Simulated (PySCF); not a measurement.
[PySCF 2.14: shieldings: GIAO PBE0/pcSseg-1; GFN2-xTB structure; non-relativistic Hamiltonian; rapidly exchanging positions averaged; single conformer; gas phase]

Scale: TMS for ¹H, ¹³C (reference shieldings calculated alike). Shifts are as computed. Against solution values, carbons near 30 ppm lie about +3 ppm off and those near 130 ppm about +5 ppm; carbons on Cl a further +6 ppm. Of 1211 compounds with measured shifts, 218 miss one by over three times the rms of a fit or turn the order of signals round; such compounds aren't used in these exercises. Carbons bonded to Cl come out too deshielded.

Problem. Order these molecules by the shift of their most deshielded carbon, lowest δ first.
A. CO[SiH2]O[SiH2]C(=O)O[SiH3]
B. C[SiH2]/C=C(/[SiH3])C(F)F
C. C=C=C[Si](Cl)(Cl)Cl
D. CCC(=O)OC(=O)CCCl
E. C#C[SiH2]C([SiH3])([SiH3])C=O

Solution. B (164.6 ppm, fully substituted alkene carbon), D (174.1 ppm, anhydride carbonyl carbon), A (190.3 ppm, carbonyl carbon), E (209.3 ppm, aldehyde carbonyl carbon), C (227.2 ppm, central carbon of an allene).

Problem. Order these molecules by the shift of their most shielded carbon, lowest δ first.
A. CCC(=O)OC(=O)CCCl
B. FC(F)(F)c1cpco1
C. C#C[SiH2]C([SiH3])([SiH3])C=O
D. C[SiH2]/C=C(/[SiH3])C(F)F
E. O=CCO[Si]([SiH3])([SiH3])[SiH3]
F. CO[SiH2]O[SiH2]C(=O)O[SiH3]

Solution. D (-7.5 ppm, methyl carbon bonded to Si), A (9.9 ppm, methyl carbon), C (29.7 ppm, fully substituted sp3 carbon bonded to 3 Si, α to a carbonyl), F (50.3 ppm, methyl carbon bonded to O), E (73.8 ppm, sp3 CH2 bonded to O, α to a carbonyl), B (128.5 ppm, CF3 carbon).

Problem. How many ¹³C and ¹H signals does each give (equivalence by symmetry and fast rotation, but not about amide C–N or C=N bonds)? `C#C[SiH2]C([SiH3])([SiH3])C=O`, `O=CCO[Si]([SiH3])([SiH3])[SiH3]`, `C[SiH2]/C=C(/[SiH3])C(F)F`, `CO[SiH2]O[SiH2]C(=O)O[SiH3]`, `C=C=C[Si](Cl)(Cl)Cl`, `CCC(=O)OC(=O)CCCl`, `FC(F)(F)c1cpco1`

Solution. C#C[SiH2]C([SiH3])([SiH3])C=O: 4 C, 4 H; O=CCO[Si]([SiH3])([SiH3])[SiH3]: 2 C, 3 H; C[SiH2]/C=C(/[SiH3])C(F)F: 4 C, 5 H; CO[SiH2]O[SiH2]C(=O)O[SiH3]: 2 C, 4 H; C=C=C[Si](Cl)(Cl)Cl: 3 C, 2 H; CCC(=O)OC(=O)CCCl: 6 C, 4 H; FC(F)(F)c1cpco1: 4 C, 2 H.

Run times: 7 timed runs behind this (PBE0/pcSseg-1 NMR shielding; inputs of 10 to 20 atoms) took 20 s to 3.3 min of wall time each (median 52 s), on one thread of various AMD EPYC, Arm Neoverse and Intel Xeon processors (where recorded). Some hosts were shared, so the times are rough.
